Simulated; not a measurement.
Reactions of CH5BFN (`CNBF`).

Computed with an electronic-structure code on PBE0-D4/def2-TZVP structures; ΔE is electronic, products minus reactants. CBS: MP2 limit from def2 TZ/QZ plus the TZ coupled-cluster correction, frozen cores. Small cases extrapolate CCSD(T) itself. Functionals use def2-TZVPP. No spin–orbit coupling; open shells (•) take unrestricted orbitals. Spin–orbit coupling would lower the free atoms: a little for B, C, F. One conformer a species, not always the lowest.

| reaction | ωB97M-V (kJ/mol) | ωB97X-V (kJ/mol) | LDA (SPW92) (kJ/mol) |
| --- | --- | --- | --- |
| `CNBF` + `OCF` → `FBOCF` + CH₃NH₂ | 5 | 4 | 14 |
| `CNBF` + H₂S → `CNBS` + H–F | 73 | 73 | 65 |
| `CNBF` + H–F → `FBF` + CH₃NH₂ | -20 | -21 | -6 |
| `CNBF` → B• + C• + F• + 5 H• + N• | 3565 | 3555 | 4053 |
| `CNBF` + `BN` → `BNBNC` + H–F | 78 | 79 | 72 |
| `CNBF` + `C[SiH2]O` → `CO[SiH2]C` + `NBF` | 19 | 18 | 24 |
| `CNBF` + `[SiH3]N[SiH3]` → `FBN([SiH3])[SiH3]` + CH₃NH₂ | 19 | 19 | 26 |
| `CNBF` + H₂S → `FBS` + CH₃NH₂ | 66 | 63 | 70 |

(1) Give the CCSD(T)/CBS values in the same order. (An estimate is asked.)

Largest T1 diagnostic: 0.014, for B•.

Extrapolated directly: `CNBF` → B• + C• + F• + 5 H• + N•.

Results:

(1) Computed: 4, 64, -15, 3537, 68, 22, 17, 63 kJ/mol.

Wall times of runs on species here (2 to 13 atoms): PBE0-D4/def2-TZVPP single point (16 runs), 0.15 to 4.8 s each; PBE0-D4/def2-TZVP vibrational analysis (16 runs), 1.2 s to 2.9 min each. They ran on 2 to 4 threads of various AMD EPYC, Arm Neoverse and Intel Xeon processors (where recorded). Some hosts were shared, and the program was a development build.
